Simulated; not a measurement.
Results of a calculation; reference values are marked as such.
Polarisability of the rubidium ion Rb+, [Kr], at imaginary frequency. Code: a radial shooting solver on a logarithmic mesh with Libxc functionals. Model: non-relativistic Kohn-Sham, exchange-only LDA, spin-polarised, spherical densities, point nucleus; relativity is left out, which matters for an element this heavy. Response by self-consistent Sternheimer equations with the Hartree and adiabatic exchange-only LDA kernel.

w (hartree)  alpha1(iw) (bohr^3)  alpha2(iw) (bohr^5)
0.00266                    9.828                42.05
0.0143                     9.825                42.04
0.0360                     9.807                41.98
0.0697                     9.749                41.80
0.118                      9.604                41.35
0.186                      9.294                40.37
0.280                      8.706                38.47
0.413                      7.716                35.13
0.605                      6.278                29.95
0.892                      4.536                23.03
1.35                       2.830                15.30
2.12                       1.500                8.365
3.59                      0.6741                3.557
6.94                      0.2526                1.084
17.5                     0.06232               0.1901

Static values: alpha1 = 9.828 bohr^3 (1.456 angstrom^3; uncoupled 15.57), alpha2 = 42.05 bohr^5, alpha3 = 379.9 bohr^7. C6 = 60.52, C8 = 1408, triple-dipole C9 = 432.9 atomic units. One-pole (London) frequency 4 C6 / (3 alpha1^2) = 0.835 hartree, against 0.748 for minus the highest occupied eigenvalue. The dipole shielding factor is 0.973, as the force sum rule N/Z = 0.973 demands.

The run behind this took 0.74 s of wall time on one thread (processor not recorded).
